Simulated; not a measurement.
Values are calculated unless marked as measured or tabulated.
Question: Level of theory: Dirac Kohn-Sham, PBE, spin-unpolarised, spherical densities, point nucleus; open shells fill j = l - 1/2 first (a radial shooting solver on a logarithmic mesh with Libxc functionals). Each species is in its NIST ground configuration. Rank Pa4+, Th4+, Md4+, Lr4+, Ac4+, No4+, Am4+, Cf4+, Pu4+, Fm4+, Bk4+, Np4+, Es4+, Cm4+, U4+ by mean radius of the outermost orbital (bohr), largest first.

Answer: Ac4+ 1.93, Th4+ 1.86, Pa4+ 1.82, U4+ 1.79, Np4+ 1.75, Pu4+ 1.72, Am4+ 1.69, Cm4+ 1.67, Bk4+ 1.64, Cf4+ 1.61, Es4+ 1.59, Fm4+ 1.57, Md4+ 1.55, No4+ 1.53, Lr4+ 1.51.

Timing: 30 timed runs behind this took 0.17 to 0.21 s of wall time each (median 0.2 s), on one thread (processor not recorded).
